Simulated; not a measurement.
Molecular dynamics of Cl2FGeH

The input (input.yaml):

```yaml
crystal:
  periodic: [false, false, false]
  atoms:
    - { symbol: Ge, position_ang: [-0.004909, -0.00911, -0.057345] }
    - { symbol: F, position_ang: [0.015964, 0.027013, 1.674036] }
    - { symbol: Cl, position_ang: [2.038092, 0.023821, -0.708091] }
    - { symbol: Cl, position_ang: [-0.997664, 1.776621, -0.708645] }
    - { symbol: H, position_ang: [-0.733582, -1.271646, -0.514756] }
basis:
  gaussian: { orbitals: def2-SVP }
hamiltonian:
  xc: b3lyp
  dispersion: d4
md:
  timestep: 0.5
  n_steps: 250
  ensemble: nvt_nose_hoover
  temperature: 1000.0
  initial_velocities: maxwell_boltzmann
  seed: 841800
  nose_hoover: { tau: 20.0, chain_length: 5 }
  masses: [{ species: H, mass: 2.014 }]
```

Command:

```bash
$ dft run input.yaml --threads 2 --pin off --max-ram 3072MiB --backend cpu --events-out ev --progress --plain --runs-dir out
```

It starts from a relaxed structure.

Output, in part (step lines, the closing report, with atoms numbered from 0):

```
md step     0: t =     0.00 fs  T =  1000.0 K  F+E_penalty+E_count = -84284.89754815 eV  E_kin = 0.387780 eV  conserved = -84284.50976815 eV  (26 SCF iters)
[... lines left out ...]
Total energy: -84284.59593639 eV, -3097.4017705114 hartree
Atom 0 at    -0.008238    -0.034439    -0.059456 Å, force    -1.237452     0.194599     0.724831 eV/Å
Atom 1 at     0.015760     0.036756     1.712587 Å, force     0.174469    -0.142543    -1.069069 eV/Å
Atom 2 at     2.061064     0.051900    -0.720873 Å, force    -0.650076    -0.347099     0.136292 eV/Å
Atom 3 at    -0.988421     1.784835    -0.716887 Å, force     0.273019     0.007601     0.051660 eV/Å
Atom 4 at    -1.178633    -1.088949    -0.432242 Å, force     1.440040     0.287443     0.156286 eV/Å
Dipole moment:    -0.054742    -0.351491    -0.280695 e Å
```

The steps, from the saved trajectory:

| time (fs) | T (K) | potential energy less start (eV) | conserved less start (meV/atom) |
| --- | --- | --- | --- |
| 0 | 1000 | 0.000 | 0.00 |
| 4 | 849 | 0.059 | 0.03 |
| 8 | 625 | 0.150 | 0.02 |
| 12 | 363 | 0.260 | 0.05 |
| 16 | 284 | 0.303 | 0.06 |
| 20 | 503 | 0.246 | 0.03 |
| 24 | 809 | 0.192 | 0.05 |
| 28 | 1300 | 0.118 | 0.01 |
| 32 | 1517 | 0.173 | 0.03 |
| 36 | 1292 | 0.350 | 0.08 |
| 40 | 1177 | 0.437 | 0.06 |
| 44 | 944 | 0.547 | 0.02 |
| 48 | 410 | 0.764 | 0.14 |
| 52 | 468 | 0.751 | 0.05 |
| 56 | 504 | 0.753 | 0.09 |
| 60 | 685 | 0.705 | 0.11 |
| 64 | 1326 | 0.496 | 0.06 |
| 68 | 1722 | 0.384 | 0.05 |
| 72 | 1573 | 0.449 | 0.08 |
| 76 | 1133 | 0.602 | 0.07 |
| 80 | 566 | 0.808 | 0.13 |
| 84 | 501 | 0.831 | 0.11 |
| 88 | 752 | 0.741 | 0.07 |
| 92 | 1127 | 0.614 | 0.14 |
| 96 | 1881 | 0.347 | 0.00 |
| 100 | 1832 | 0.356 | 0.08 |
| 104 | 1600 | 0.383 | 0.11 |
| 108 | 1608 | 0.261 | 0.03 |
| 112 | 1118 | 0.287 | 0.01 |
| 116 | 594 | 0.385 | 0.08 |
| 120 | 602 | 0.316 | 0.00 |
| 124 | 511 | 0.310 | 0.04 |

The run went to its last step. The conserved energy stayed within 0.15 meV per atom of its start (net change 0.048 meV per atom), so the integration is sound. The mean temperature of the second half is 16 % above the set value. A run of 0.12 ps of so small a system gives no equilibrium averages.

The same pairs are bonded in the first frame and the last. Pairs count as bonded within 1.25 times the sum of covalent radii (0.12 Å more for H–H).

Last frame:

```xyz
5
Properties=species:S:1:pos:R:3
Ge -0.008 -0.034 -0.059
F 0.016 0.037 1.713
Cl 2.061 0.052 -0.721
Cl -0.988 1.785 -0.717
H -1.179 -1.089 -0.432
```

Time of the run: 8.7 min on 2 threads of Arm Neoverse V1, with other jobs on the host, peak memory 0.18 GiB.
